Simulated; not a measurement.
Species: AlOH$_{5}$, charge 0, singlet. AlOH5 (SMILES O.[AlH3]).
B3LYP-D3(BJ)/def2-TZVP minimum from the program:
```xyz
7

Al    -0.7078     0.3374    -0.0965
H     -0.7363     0.9717     1.3676
H     -0.2318     1.2658    -1.3041
H     -1.7039    -0.8543    -0.4158
O      1.0843    -0.6184     0.1367
H      1.4553    -0.4948     1.0200
H      1.7435    -0.3268    -0.5063
```

Total energies in cc-pV(T+d)Z, 14 correlated electrons, 6 frozen orbitals. Radicals and triplets start from unrestricted determinants; spin-orbit coupling is neglected. Cores are frozen in correlated methods. No relativity.

```json
[
 {"method": "HF", "program": "unnamed code", "energy (Eh)": "-319.73322", "minus CCSDT(Q) (mEh)": "400.19"},
 {"method": "MP2", "program": "unnamed code", "energy (Eh)": "-320.09428", "minus CCSDT(Q) (mEh)": "39.12"},
 {"method": "CCSD", "program": "unnamed code", "energy (Eh)": "-320.12233", "minus CCSDT(Q) (mEh)": "11.07"},
 {"method": "CCSD(T)", "program": "unnamed code", "energy (Eh)": "-320.13250", "minus CCSDT(Q) (mEh)": "0.90"},
 {"method": "CCSDT(Q)", "program": "unnamed code", "energy (Eh)": "-320.13340", "minus CCSDT(Q) (mEh)": "0.00"}
]
```

Rough core times of the program's runs on a shared machine: CCSD(T) under 20 s, CCSDT(Q) 40 min.
